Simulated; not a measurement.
Reactions of BFH5NOSi, SMILES `NB(F)O[SiH3]`.

Isolated molecules relaxed with PBE0-D4/def2-TZVP; ΔE leaves out vibrations. CCSD(T)/CBS adds triple-zeta CCSD(T) − MP2 to the extrapolated MP2 energy (def2 sets, frozen cores). This one scheme is used for every species. Functionals use def2-TZVPP. For Br outer-core shells are correlated without core-valence functions, which leaves a few kJ/mol of doubt a bond. Scalar relativity is left out up to krypton. One conformer a species, not always the lowest.

```json
{"reaction": "`NB(F)O[SiH3]` + HCl → `NB(F)Cl` + silanol", "CCSD(T)/CBS(def2) (kcal/mol)": "9.2"}
{"reaction": "`NB(F)O[SiH3]` + HBr → `NB(F)Br` + silanol", "CCSD(T)/CBS(def2) (kcal/mol)": "11.0"}
{"reaction": "`NB(F)O[SiH3]` + `CBN` → `CBN[SiH3]` + `NB(O)F`", "CCSD(T)/CBS(def2) (kcal/mol)": "?"}
{"reaction": "`NB(F)O[SiH3]` + NH₃ → `NB(N)O[SiH3]` + H–F", "CCSD(T)/CBS(def2) (kcal/mol)": "?"}
{"reaction": "`NB(F)O[SiH3]` + SiH₄ → `NB(F)[SiH3]` + silanol", "CCSD(T)/CBS(def2) (kcal/mol)": "33.7"}
{"reaction": "`NB(F)O[SiH3]` + `C#C[SiH2]S` → `C#C[SiH2]S[SiH3]` + `NB(O)F`", "CCSD(T)/CBS(def2) (kcal/mol)": "6.6"}
{"reaction": "`NB(F)O[SiH3]` + H₂O → `NB(O)F` + silanol", "CCSD(T)/CBS(def2) (kcal/mol)": "2.9"}
{"reaction": "`NB(F)O[SiH3]` + H–F → `FB(F)O[SiH3]` + NH₃", "CCSD(T)/CBS(def2) (kcal/mol)": "-8.5"}
{"reaction": "`NB(F)O[SiH3]` + CH₃OH → `COB(F)O[SiH3]` + NH₃", "CCSD(T)/CBS(def2) (kcal/mol)": "-7.2"}
{"reaction": "`NB(F)O[SiH3]` + H₂ → `NBO[SiH3]` + H–F", "CCSD(T)/CBS(def2) (kcal/mol)": "?"}
```

Question: Fill in the missing values. (An estimate is asked.)

Answer: Computed: `NB(F)O[SiH3]` + `CBN` → `CBN[SiH3]` + `NB(O)F`: +13.3 kcal/mol; `NB(F)O[SiH3]` + NH₃ → `NB(N)O[SiH3]` + H–F: +12.9 kcal/mol; `NB(F)O[SiH3]` + H₂ → `NBO[SiH3]` + H–F: +26.3 kcal/mol.

Largest T1 diagnostic: 0.013, for `NB(F)[SiH3]`.

Wall times of runs on species here (2 to 12 atoms): PBE0-D4/def2-TZVPP single point (22 runs), 0.05 to 3.6 s each on 2 to 4 threads; PBE0-D4/def2-TZVP relaxation (22 runs), 0.15 to 98 s each on 2 to 4 threads; CCSD(T)/def2-TZVPP single point (22 runs), 0.1 s to 7.4 min each on 2 to 4 threads, plus one NVIDIA H100 GPU for one of the runs; PBE0-D4/def2-TZVP vibrational analysis (21 runs), 0.15 s to 3.4 min each on 2 to 4 threads. They ran on various AMD EPYC and Arm Neoverse processors (where recorded). Some hosts and some GPUs were shared with other jobs. The program was a development build.
